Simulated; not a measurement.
One change: `CC(Cl)BN` becomes `CC(Cl)CF`.

PBE0-D4/def2-TZVP geometries, multiplicity 1. Each molecule was computed in one conformer, which needn't be the lowest.

| property | `CC(Cl)BN` |
| --- | --- |
| HOMO–LUMO gap (ωB97M-V/def2-TZVPP) / eV | 11.97 |
| ideal-gas entropy at 298 K and 1 bar (rigid rotor, harmonic PBE0-D4/def2-TZVP) / J/(mol·K) | 336 |
| LUMO energy (B3LYP/def2-TZVPP) / eV | -0.26 |
| size of the dipole moment (B3LYP/def2-TZVPP) / D | 2.97 |
| LUMO energy (ωB97M-V/def2-TZVPP) / eV | 1.88 |
| HOMO–LUMO gap (B3LYP/def2-TZVPP) / eV | 7.32 |

(1) Give the same properties after the change, and the shifts. (Estimate.)

Results:

(1) The calculation gave: 
| property | `CC(Cl)CF` | shift |
| --- | --- | --- |
| HOMO–LUMO gap (ωB97M-V/def2-TZVPP) / eV | 13.50 | 1.53 |
| ideal-gas entropy at 298 K and 1 bar (rigid rotor, harmonic PBE0-D4/def2-TZVP) / J/(mol·K) | 323 | -13 |
| LUMO energy (B3LYP/def2-TZVPP) / eV | 0.27 | 0.53 |
| size of the dipole moment (B3LYP/def2-TZVPP) / D | 0.48 | -2.49 |
| LUMO energy (ωB97M-V/def2-TZVPP) / eV | 2.51 | 0.63 |
| HOMO–LUMO gap (B3LYP/def2-TZVPP) / eV | 8.67 | 1.35 |

With PBE0 the HOMO falls by 0.85 eV and the LUMO rises by 0.59 eV, so the gap widens by about 1.44 eV. PBE moves the HOMO by -0.78 eV and ωB97M-V by -0.88 eV. The zero-point energy changes by -24.6 kJ/mol with -3 modes. Dipoles are sizes alone; their direction can turn.

B3LYP here is the variant with VWN-RPA as its local correlation; programs differ in this.

Positive LUMOs are unbound, so they and the gaps depend on the basis.

Wall-clock times of runs on species here (11 to 12 atoms): PBE0-D4/def2-TZVPP single point (2 runs), 2.9 to 4.6 s each; B97M-V/def2-TZVPP single point (2 runs), 10 to 15 s each; wB97M-V/def2-TZVPP single point (2 runs), 12 to 18 s each; PBE0-D4/def2-TZVP relaxation (2 runs), 22 to 34 s each; PBE0-D4/def2-TZVP vibrational analysis (2 runs), 2.8 to 3.9 min each. They ran on 4 threads of Arm Neoverse N1 or Arm Neoverse V1 (where recorded). Some hosts were shared, and the program was a development build.
